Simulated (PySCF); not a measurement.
A species of formula C8H10F2 has this rotational fingerprint, computed with PBE0/pcSseg-1 in PySCF (dipole) on a GFN2-xTB geometry, gas phase:

```
Rotational constants : A = 2594, B = 1044, C = 945.8 MHz
Dipole components    : |μa| = 2.37 D, |μb| = 0.32 D, |μc| = 0.19 D
Inertial defect      : -144.45 u·Å²
κ                    : -0.88
```

Question: Which candidate fits, each taken in the one conformer that was computed?
A. `[CH2:1]=[C:2](/[CH:3]=[CH:4]\[F:5])[C:6](=[CH2:7])[CH2:8][CH2:9][F:10]` with C1–C2–C3–C4 165°, C1–C2–C6–C7 117°, C2–C6–C8–C9 -73°, C6–C8–C9–F10 178°
B. `[F:1][CH:2]([F:3])[C@@H:4]1[CH2:5][C@@H:6]2[CH:7]=[CH:8][C@H:9]1[CH2:10]2` with F1–C2–C4–C5 -65°
C. `[CH2:1]=[CH:2]/[C:3]([CH:4]=[C:5]([F:6])[F:7])=[CH:8]\[CH2:9][CH3:10]` with C1–C2–C3–C4 43°, C2–C3–C4–C5 25°, C3–C8–C9–C10 -109°
D. `[CH2:1]=[CH:2][C:3](=[CH2:4])[C:5](=[CH2:6])[CH2:7][CH:8]([F:9])[F:10]` with C1–C2–C3–C4 -173°, C2–C3–C5–C6 66°, C3–C5–C7–C8 69°, C5–C7–C8–F9 69°

Answer: B. It is FC(F)[C@@H]1C[C@@H]2C=C[C@H]1C2, an asymmetric top, point group C1. The candidates at the same level (rigid rotor, commonest isotopes):

```tsv
SMILES	A (MHz)	B (MHz)	C (MHz)	μa (D)	μb (D)	μc (D)	Δ (u·Å²)	point group	rotor
FC(F)[C@@H]1C[C@@H]2C=C[C@H]1C2	2594	1044	945.8	2.37	0.32	0.19	-144.45	C1	asymmetric top
C=C(/C=C\F)C(=C)CCF	1577	955.7	814.4	2.68	0.48	0.37	-228.72	C1	asymmetric top
C=CC(=C)C(=C)CC(F)F	1792	911.6	846.5	1.92	0.81	0.06	-239.41	C1	asymmetric top
C=C/C(C=C(F)F)=C\CC	2364	669.4	576.6	1.76	0.06	0.41	-92.18	C1	asymmetric top
```

`C=CC(=C)C(=C)CC(F)F` has A 31 % too low; `C=C/C(C=C(F)F)=C\CC` has C 39 % too low; `C=C(/C=C\F)C(=C)CCF` has A 39 % too low. No structure here is proved a minimum.

Time and hardware: 4 timed runs behind this (PBE0/pcSseg-1 NMR shielding; inputs of 20 atoms) took 36 s to 3.6 min of wall time each, on one thread of Arm Neoverse V2 or Intel Xeon at 2.5 GHz (where recorded). Some hosts were shared, so the times are rough.
